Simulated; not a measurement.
Program: an electronic-structure code. Geometries: PBE0-D4/def2-TZVP. ΔE: electronic, gas phase. CCSD(T)/CBS adds triple-zeta CCSD(T) − MP2 to the extrapolated MP2 energy (def2 sets, frozen cores). DFT in def2-TZVPP. HSE06 is defined as in plane-wave codes. Open shells (•) are unrestricted, without spin–orbit coupling. Spin–orbit coupling would lower the free atoms: strongly for I. Elements past krypton have def2 core potentials. For I outer-core shells are correlated without core-valence functions, so the limit isn't a true one: a few kJ/mol of doubt a bond, and 10 to 20 or more in all where bonds break to atoms. One conformer a species, not always the lowest.

`C=C[SiH](O)I` → I• + `C=C[SiH]O`•  (homolysis of the I–Si bond)

| level | ΔE (kJ/mol) | difference from CCSD(T)/CBS |
| --- | --- | --- |
| LDA (SPW92) | 400.9 | 24.5 |
| PBE-D4 | 352.8 | -23.6 |
| PBE0-D4 | 355.0 | -21.4 |
| BLYP | 316.7 | -59.7 |
| HSE06 | 347.5 | -28.9 |
| RPA@PBE/def2-TZVPP | 320.4 | -56.0 |
| CCSD(T)/def2-SVP | 326.5 | -49.9 |
| MP2/def2-TZVPP | 393.0 | 16.6 |
| SCS-MP2/def2-TZVPP | 380.9 | 4.5 |
| CCSD(T)/def2-TZVPP | 354.4 | -22.0 |
| CCSD(T)/CBS | 376.4 | 0 |

Largest T1 diagnostic among the species: 0.027.

From PBE to PBE0 (25 % exact exchange), in def2-TZVPP and without D4, ΔE moves by +3.2 kJ/mol. In def2-TZVPP, CCSD(T) changes the Hartree–Fock value by +102.2 kJ/mol (the triples alone add +11.1 kJ/mol) and MP2 changes it by +140.8 kJ/mol; breaking electron pairs costs correlation energy, which Hartree–Fock lacks. At CCSD(T), def2-SVP lies −49.9 kJ/mol from the extrapolated value and def2-TZVPP −22.0 kJ/mol: correlation converges slowly with the basis, and small sets miss more of it in the bonded molecule than in its fragments.

CCSD(T)/CBS has its own doubt, a few kJ/mol and more with outer-core shells, so smaller differences from it don't rank the levels.

Wall times of runs on species here (9 to 10 atoms): PBE-D4/def2-TZVPP single point (2 runs), 2.4 s each; PBE0-D4/def2-TZVPP single point (2 runs), 3 to 3.2 s each; CCSD(T)/def2-SVP single point (2 runs), 5.5 to 7 s each; PBE0-D4/def2-TZVP relaxation (2 runs), 25 to 45 s each; PBE0-D4/def2-TZVP vibrational analysis (2 runs), 74 s to 2.5 min each; CCSD(T)/def2-TZVPP single point (2 runs), 2.7 to 4.1 min each. They ran on 4 threads of Arm Neoverse V2. The hosts were shared, so the times are rough. The program was a development build.
